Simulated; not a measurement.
Reactions of C2H8BNS, SMILES `CBSCN`.

Calculated with an electronic-structure code (gas phase, PBE0-D4/def2-TZVP geometries, no zero-point term in ΔE). CBS: MP2 limit from def2 TZ/QZ plus the TZ coupled-cluster correction, frozen cores. This one scheme is used for every species. DFT in def2-TZVPP. For Se outer-core shells are correlated without core-valence functions, which leaves a few kJ/mol of doubt a bond. Scalar relativity is left out up to krypton. Each species was taken in one conformer, which may not be the lowest.

```tsv
reaction	ωB97M-V (kcal/mol)	ωB97X-V (kcal/mol)	HF/CBS(def2) (kcal/mol)	CCSD(T)/CBS(def2) (kcal/mol)
`CBSCN` + `[CH3][AlH][NH][AlH2]` → `CB[NH][AlH][CH3]` + `NC[S][AlH2]`	-5.4	-5.2	-7.5	-5.3
`CBSCN` + `CC(=O)O` → `CBOC(C)=O` + `NCS`	0.5	0.5	-5.1	0.6
`CBSCN` + `CC1COC1` → `BSCN` + `CC1(C)COC1`	11.5	11.0	11.3	10.9
`CBSCN` + `OC[Se]CF` → `CB[Se]CF` + `NCSCO`	4.6	4.3	2.7	3.7
`CBSCN` + `O[SiH2]B(O)F` → `CO[SiH2]B(O)F` + `BSCN`	24.5	23.4	21.7	25.0
`CBSCN` + `[SiH3]S` → `CBS[SiH3]` + `NCS`	5.6	5.5	4.2	5.3
`CBSCN` + `CC(N)N` → `CNC(C)N` + `BSCN`	21.0	20.1	19.3	21.0
`CBSCN` + CH₃NH₂ → `CBNC` + `NCS`	-8.9	-8.5	-10.8	-8.3
`CBSCN` + `O[SiH](O)F` → `NCO[SiH](O)F` + `CBS`	5.8	5.0	1.8	7.0
`CBSCN` + `C[SiH2]N` → `CBN[SiH2]C` + `NCS`	-5.6	-5.4	-7.5	-5.2
```

Largest T1 diagnostic: 0.015, for `CC(=O)O`.

Wall-clock times of runs on species here: CCSD(T)/def2-TZVPP single point (26 runs), 2.9 s to 13 min each. They ran on 2 to 4 threads of various AMD EPYC, Arm Neoverse and Intel Xeon processors (where recorded), plus one NVIDIA H100 GPU for 2 of the runs. Some shared hosts and GPUs; development build.
